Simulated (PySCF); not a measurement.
Job file and geometry (Å, from GFN2-xTB) of an NMR shielding run on C5H10B2Cl2S, GIAO PBE0/pcSseg-1 NMR shielding, non-relativistic, gas phase (PySCF); density fitting, a coarse starting grid and PySCF grid level 2 are the driver's defaults:

```
$ OMP_NUM_THREADS=1 python probes_run.py task.json out

{"job": {"kind": "nmr", "xc": "PBE0", "basis": "pcSseg-1"}, "charge": 0, "multiplicity": 1}
B     -1.163550    -1.549412    -0.921032
C     -0.910735    -0.645440     0.394110
C     -1.394601     0.806047     0.289284
B     -1.936018     1.134165    -1.110218
Cl    -2.713989     2.555968    -1.627291
Cl    -1.763330    -0.207518    -2.224717
C      0.090512     0.449758     0.459640
C      0.729422     0.832827     1.771894
S      1.176728     0.794721    -0.952570
C      2.420462    -0.508180    -0.698500
H     -2.086070    -2.282998    -0.803660
H     -0.204149    -2.053475    -1.393276
H     -1.094481    -1.129546     1.348392
H     -1.814930     1.297856     1.160605
H      1.622080     0.232728     1.942351
H      1.018888     1.882735     1.759357
H      0.044067     0.665123     2.600195
H      2.938472    -0.633303    -1.643545
H      1.911135    -1.426058    -0.424939
H      3.124936    -0.205318     0.070885
```

Q: What does the program print?

A: 
```
coarse grid: 18680 points
cycle   1  E = -1563.9208013462  dE =  1.521e+00  |g| = 4.477e-01  |ddm| = 4.222e+00
cycle   2  E = -1563.9122609093  dE =  8.540e-03  |g| = 5.017e-01  |ddm| = 1.050e+00
cycle   3  E = -1563.9792571777  dE = -6.700e-02  |g| = 7.906e-02  |ddm| = 5.904e-01
cycle   4  E = -1563.9806596263  dE = -1.402e-03  |g| = 3.401e-02  |ddm| = 1.380e-01
cycle   5  E = -1563.9809286557  dE = -2.690e-04  |g| = 8.152e-03  |ddm| = 4.192e-02
cycle   6  E = -1563.9809425179  dE = -1.386e-05  |g| = 3.062e-03  |ddm| = 1.170e-02
cycle   7  E = -1563.9809447118  dE = -2.194e-06  |g| = 7.333e-04  |ddm| = 4.260e-03
final grid: 167416 points
cycle   8  E = -1564.0383397591  dE = -7.585e-05  |g| = 1.056e-02  |ddm| = 4.979e-02
cycle   9  E = -1564.0383198325  dE =  1.993e-05  |g| = 1.359e-02  |ddm| = 2.600e-02
cycle  10  E = -1564.0383666334  dE = -4.680e-05  |g| = 1.888e-03  |ddm| = 1.699e-02
cycle  11  E = -1564.0383674427  dE = -8.093e-07  |g| = 4.913e-04  |ddm| = 2.795e-03
cycle  12  E = -1564.0383674990  dE = -5.637e-08  |g| = 1.107e-04  |ddm| = 5.438e-04
cycle  13  E = -1564.0383675020  dE = -2.943e-09  |g| = 3.373e-05  |ddm| = 1.782e-04
cycle  14  E = -1564.0383675023  dE = -2.728e-10  |g| = 9.054e-06  |ddm| = 4.313e-05
converged SCF energy = -1564.0383675023

GIAO shielding tensors (ppm)
atom      isotropic    diamagn.    paramagn.     s11        s22        s33       span
  0 B      101.710     187.669     -85.959     71.510     94.311    139.310     67.800
  1 C      146.197     251.346    -105.149    111.534    149.043    178.013     66.479
  2 C      145.158     258.452    -113.294     94.217    144.071    197.186    102.968
  3 B       40.429     194.218    -153.789    -13.251     61.267     73.270     86.521
  4 Cl     715.137    1146.968    -431.831    409.292    747.953    988.166    578.874
  5 Cl     672.693    1147.695    -475.002    420.429    687.850    909.801    489.372
  6 C      136.563     252.860    -116.298    103.564    129.997    176.127     72.563
  7 C      156.583     245.234     -88.651    124.909    156.561    188.279     63.370
  8 S      507.742    1057.967    -550.224    383.539    406.963    732.725    349.186
  9 C      166.190     251.302     -85.111    147.375    163.040    188.157     40.782
 10 H       27.911      29.286      -1.374     23.348     27.708     32.678      9.330
 11 H       28.001      29.432      -1.430     24.090     28.326     31.588      7.497
 12 H       30.156      32.975      -2.819     24.272     27.789     38.406     14.134
 13 H       30.524      33.669      -3.145     23.840     29.264     38.469     14.629
 14 H       29.462      30.728      -1.266     24.106     28.490     35.791     11.685
 15 H       29.585      29.744      -0.160     25.574     26.763     36.417     10.844
 16 H       31.100      30.888       0.212     25.825     28.479     38.997     13.171
 17 H       29.679      29.279       0.400     24.498     26.239     38.301     13.803
 18 H       29.326      31.446      -2.120     23.542     29.482     34.954     11.412
 19 H       29.123      30.309      -1.186     23.171     27.051     37.147     13.976
```

Size and cost of the density-fitted run: 241 basis functions, 2.2 min wall time on 1 thread of an Arm Neoverse N1, shared host; peak memory 1.1 GiB.
